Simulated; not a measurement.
A set of 12 reactions (substitution), with CCSD(T)/CBS values in kJ/mol:

| reaction | ΔE |
| --- | --- |
| `FCNCF` + `[CH3][GaH][NH2]` → `[CH3][GaH][NH]CF` + `NCF` | -3.5 |
| `C=C[SiH2][AlH2]` + `F[Si](F)(F)S` → `C=CS[Si](F)(F)F` + `[AlH2][SiH3]` | 38.2 |
| `C[Se]C(F)(F)F` + `C[NH][GeH3]` → `C[N](C)[GeH3]` + `FC(F)(F)[SeH]` | 34.6 |
| `N=CCO` + H–F → `N=CF` + CH₃OH | 41.4 |
| `C[Si@H]1O[C@@H]1N` + `NBF` → `CNBF` + `NC1O[SiH2]1` | 86.8 |
| `CCO[Si](C)(F)Cl` + CH₃SH → `CCSC` + `C[Si](O)(F)Cl` | -41.1 |
| `N=CCO` + HCl → `N=CCCl` + H₂O | -14.5 |
| `CSBS` + `[OH][Ti]([SH])([Cl])[Cl]` → `C[S][Ti]([OH])([Cl])[Cl]` + `SBS` | -2.3 |
| `CC[Si](F)(F)F` + `[CH3][SnH]([OH])[F]` → `CC[O][SnH]([CH3])[F]` + `F[SiH](F)F` | 89.7 |
| `CCCC(=O)OC` + NH₃ → `CCCC(N)=O` + CH₃OH | 18.9 |
| `C[CH](F)[SnH2][F]` + `O[SiH2]O[SiH](O)O` → `CO[SiH2]O[SiH](O)O` + `F[CH2][SnH2][F]` | 70.7 |
| `C#[C][SnH2][CH3]` + `N[AsH][SiH3]` → `C#CN[AsH][SiH3]` + `[CH3][SnH3]` | 81.7 |

Calculated with an electronic-structure code (gas phase, PBE0-D4/def2-TZVP geometries, no zero-point term in ΔE). CCSD(T)/CBS adds triple-zeta CCSD(T) − MP2 to the extrapolated MP2 energy (def2 sets, frozen cores). This one scheme is used for every species. DFT in def2-TZVPP. B3LYP here is the variant with VWN-RPA as its local correlation; programs differ in this. def2 core potentials past Kr. For As, Ga, Ge, Se, Sn, Ti outer-core shells are correlated without core-valence functions, which leaves a few kJ/mol of doubt a bond. Scalar relativity is left out up to krypton. Each species was taken in one conformer, which may not be the lowest.

(1) Give the mean, mean absolute and largest difference (level minus CCSD(T)/CBS, kJ/mol) for: r2SCAN-D4, PBE0-D4, B3LYP-D4, ωB97X-V, ωB97M-V, r2SCAN, HF/def2-TZVPP, MP2/def2-TZVPP, SCS-MP2/def2-TZVPP, CCSD/def2-TZVPP, CCSD(T)/def2-TZVPP, MP2/def2-QZVPP, HF/CBS(def2), MP2/CBS(def2). (An estimate is asked.)

The largest T1 diagnostic in the set is 0.026, for `[OH][Ti]([SH])([Cl])[Cl]` (customary mark 0.02).

CCSD(T)/CBS is a level of theory with its own doubt, and the functionals carry their triple-zeta basis error, so these figures describe this set and don't rank the functionals.

## Answers

(1) The calculation gave: 
| level | mean | mean absolute | largest |
| --- | --- | --- | --- |
| r2SCAN-D4 | -2.0 | 5.4 | -23.2 |
| PBE0-D4 | -3.0 | 5.6 | -27.8 |
| B3LYP-D4 | -4.4 | 7.1 | -26.4 |
| ωB97X-V | -2.5 | 5.8 | -16.9 |
| ωB97M-V | -1.1 | 4.5 | -14.4 |
| r2SCAN | -1.9 | 5.5 | -22.6 |
| HF/def2-TZVPP | -2.4 | 9.7 | -26.5 |
| MP2/def2-TZVPP | 0.2 | 1.2 | -3.9 |
| SCS-MP2/def2-TZVPP | -1.1 | 2.2 | -6.8 |
| CCSD/def2-TZVPP | -0.1 | 3.4 | 7.5 |
| CCSD(T)/def2-TZVPP | -0.3 | 2.6 | 5.8 |
| MP2/def2-QZVPP | 0.4 | 2.5 | -6.6 |
| HF/CBS(def2) | -2.5 | 9.9 | -26.9 |
| MP2/CBS(def2) | 0.5 | 3.6 | -8.6 |

Wall-clock times of runs on species here (2 to 17 atoms): PBE0-D4/def2-TZVPP single point (46 runs), 0.15 to 16 s each on 2 to 4 threads, plus one NVIDIA H100 GPU for 8 of the runs; B97M-V/def2-TZVPP single point (36 runs), 0.45 to 15 s each on 2 to 4 threads, plus one NVIDIA H100 GPU for one of the runs; MP2/def2-QZVPP single point (36 runs), 4.7 to 48 s each on 2 to 4 threads, plus one NVIDIA H100 GPU for 8 of the runs; PBE0-D4/def2-TZVP vibrational analysis (36 runs), 0.8 s to 5.2 min each on 2 to 4 threads, plus one NVIDIA H100 GPU for one of the runs. They ran on various AMD EPYC, Arm Neoverse and Intel Xeon processors (where recorded). Some hosts and some GPUs were shared, so the times are rough. The program was a development build.
